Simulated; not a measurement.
Reactions of C2H5F2N, SMILES `FCNCF`.

Calculated with an electronic-structure code (gas phase, PBE0-D4/def2-TZVP geometries, no zero-point term in ΔE). CCSD(T)/CBS is the MP2 limit (def2-TZVPP, def2-QZVPP) plus CCSD(T) − MP2 in def2-TZVPP, frozen cores. This one scheme is used for every species, atoms too. DFT in def2-TZVPP. B3LYP here is the variant with VWN-RPA as its local correlation; programs differ in this. Open shells (•) are unrestricted, without spin–orbit coupling. Spin–orbit coupling would lower the free atoms: a little for C, F. For Ga outer-core shells are correlated without core-valence functions, so the limit isn't a true one: a few kJ/mol of doubt a bond, and 10 to 20 or more in all where bonds break to atoms. Scalar relativity is left out up to krypton. Each species was taken in one conformer, which may not be the lowest.

| reaction | HF/CBS(def2) (kJ/mol) | B3LYP-D4 (kJ/mol) |
| --- | --- | --- |
| `FCNCF` + `BCS` → `BCSCF` + `NCF` | 2 | -6 |
| `FCNCF` + `NC[SiH3]` → `FCNC[SiH3]` + `NCF` | -15 | -17 |
| `FCNCF` → 2 C• + 2 F• + 5 H• + N• | 2628 | 3774 |
| `FCNCF` → `[CH]F` + `NCF` | 324 | 368 |
| `FCNCF` + `O[SiH3]` → `FCO[SiH3]` + `NCF` | 7 | 13 |
| `FCNCF` + `[BH2][GaH][CH3]` → `[BH2][GaH][CH2]CF` + `NCF` | 0 | -6 |
| `FCNCF` + CH₄ → `CCNCF` + H–F | 8 | 1 |
| `FCNCF` + H₂ → `CNCF` + H–F | -76 | -67 |

Problem. Give the CCSD(T)/CBS values in the same order. (Best estimate.)

Solution. Computed: -8, -17, 3764, 365, 16, -12, -18, -81 kJ/mol.

Largest T1 diagnostic: 0.018, for `[CH]F`.

Wall-clock times of runs on species here (2 to 13 atoms): PBE0-D4/def2-TZVPP single point (16 runs), 0.05 to 4.3 s each; PBE0-D4/def2-TZVP vibrational analysis (13 runs), 0.15 s to 6.8 min each. They ran on 2 to 4 threads of various AMD EPYC and Arm Neoverse processors (where recorded). Some hosts were shared with other jobs. The program was a development build.
